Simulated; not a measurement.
Reactions of CH₇ClO₂Si₂, SMILES `O[SiH2]C[SiH](O)Cl`.

Computed with an electronic-structure code on PBE0-D4/def2-TZVP structures; ΔE is electronic, products minus reactants. CCSD(T)/CBS adds triple-zeta CCSD(T) − MP2 to the extrapolated MP2 energy (def2 sets, frozen cores). This one scheme is used for every species. Functionals use def2-TZVPP. For As, Ge outer-core shells are correlated without core-valence functions, which leaves a few kJ/mol of doubt a bond. Scalar relativity is left out up to krypton. One conformer a species, not always the lowest.

| reaction | CCSD(T)/CBS(def2) (kJ/mol) |
| --- | --- |
| `O[SiH2]C[SiH](O)Cl` + `OC(F)F` → `O[SiH2]C(O)(F)F` + `C[SiH](O)Cl` | ? |
| `O[SiH2]C[SiH](O)Cl` + `C[SiH](O)F` → `O[Si@H](Cl)C[Si@@H](O)F` + `C[SiH2]O` | 8 |
| `O[SiH2]C[SiH](O)Cl` + arsine → `O[SiH2][AsH2]` + `C[SiH](O)Cl` | -1 |
| `O[SiH2]C[SiH](O)Cl` + `CCl` → `O[SiH](Cl)CCl` + `C[SiH2]O` | 31 |
| `O[SiH2]C[SiH](O)Cl` + `OCS` → `O[SiH2]OCS` + `C[SiH](O)Cl` | -99 |
| `O[SiH2]C[SiH](O)Cl` + `[OH][GeH3]` → `[OH][GeH2][CH2][SiH](O)Cl` + silanol | 10 |
| `O[SiH2]C[SiH](O)Cl` + `O[SiH](O)S` → `O[SiH](O)S[SiH](O)Cl` + `C[SiH2]O` | -45 |
| `O[SiH2]C[SiH](O)Cl` + `O[Si](O)(O)S` → `O[SiH2]S[Si](O)(O)O` + `C[SiH](O)Cl` | ? |
| `O[SiH2]C[SiH](O)Cl` + `O[SiH2][SiH3]` → `O[SiH2][SiH](O)[SiH3]` + `C[SiH](O)Cl` | ? |
| `O[SiH2]C[SiH](O)Cl` + `N[SiH](O)F` → `O[Si@H](F)N[Si@H](O)Cl` + `C[SiH2]O` | -52 |

(1) Fill in the missing values. (Best estimate.)

Largest T1 diagnostic: 0.013, for `O[SiH2][SiH](O)[SiH3]`.

## Answers

(1) The program gave: `O[SiH2]C[SiH](O)Cl` + `OC(F)F` → `O[SiH2]C(O)(F)F` + `C[SiH](O)Cl`: +53.3 kJ/mol; `O[SiH2]C[SiH](O)Cl` + `O[Si](O)(O)S` → `O[SiH2]S[Si](O)(O)O` + `C[SiH](O)Cl`: -55.4 kJ/mol; `O[SiH2]C[SiH](O)Cl` + `O[SiH2][SiH3]` → `O[SiH2][SiH](O)[SiH3]` + `C[SiH](O)Cl`: +32.9 kJ/mol.

Wall-clock times of runs on species here (4 to 13 atoms): PBE0-D4/def2-TZVPP single point (24 runs), 0.35 to 13 s each on 2 to 4 threads, plus one NVIDIA H100 GPU for 6 of the runs; PBE0-D4/def2-TZVP vibrational analysis (15 runs), 4.7 s to 3.1 min each on 2 to 4 threads. They ran on various AMD EPYC, Arm Neoverse and Intel Xeon processors (where recorded). Some hosts and some GPUs were shared, so the times are rough. The program was a development build.
